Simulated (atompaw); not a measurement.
**PBE PAW (atompaw) dataset for U, scalar-relativistic all-electron reference.**

* Element: U (Z = 92)
* Generator: atompaw 4.2.0.5
* Type: PAW
* Functional: PBE
* Relativity: scalar-relativistic
* Frozen core: [Xe] 4f14 5d10
* Valence charge: 14
* Reference configuration: 5f3 6s2 6p6 6d1 7s1.5 7p0 (charge +0.5)
* Partial waves: 6s (bound): rc 2.65 bohr; 7s (bound): rc 2.00 bohr; 6p (bound): rc 2.15 bohr; 7p (bound, empty): rc 3.00 bohr; 6d (bound): rc 3.00 bohr; 6d channel at 3.9 Ry: rc 3.00 bohr; 5f (bound): rc 3.00 bohr; 5f channel at 0.55 Ry: rc 3.00 bohr
* Local potential: ultrasoft scheme with l = 4 at -0.5 Ry, radius 2.85 bohr
* Core correction: smooth core density matched at 2.55 bohr
* Augmentation charge: sinc compensation charge, radius 2.75 bohr; PAW radius 3.00 bohr; waves and projectors: custom rrkj gramschmidtortho

All-electron outer shells of the reference configuration (PBE, scalar-relativistic, ld1.x):

```json
{"shell": "5p", "level (eV)": "-210.11", "outermost node (bohr)": "0.41", "outermost maximum (bohr)": "0.71"}
{"shell": "5d", "level (eV)": "-101.87", "outermost node (bohr)": "0.43", "outermost maximum (bohr)": "0.80"}
{"shell": "6s", "level (eV)": "-50.76", "outermost node (bohr)": "0.78", "outermost maximum (bohr)": "1.35"}
{"shell": "6p", "level (eV)": "-26.14", "outermost node (bohr)": "0.89", "outermost maximum (bohr)": "1.61"}
{"shell": "7s", "level (eV)": "-6.68", "outermost node (bohr)": "1.75", "outermost maximum (bohr)": "3.42"}
{"shell": "5f", "level (eV)": "-6.23", "outermost node (bohr)": "0.44", "outermost maximum (bohr)": "1.05"}
{"shell": "6d", "level (eV)": "-4.99", "outermost node (bohr)": "1.07", "outermost maximum (bohr)": "2.38"}
{"shell": "7p", "level (eV)": "-3.15", "outermost node (bohr)": "2.20", "outermost maximum (bohr)": "4.67"}
```

Task: Does this generation succeed?

Result: No. atompaw 4.2.0.5 stopped with "atompaw: The overlap operator has at least one negative eigenvalue!": the overlap operator built from these waves and projectors is not positive definite.

The atompaw run behind this lasted 22 s of wall time on one thread (processor not recorded).
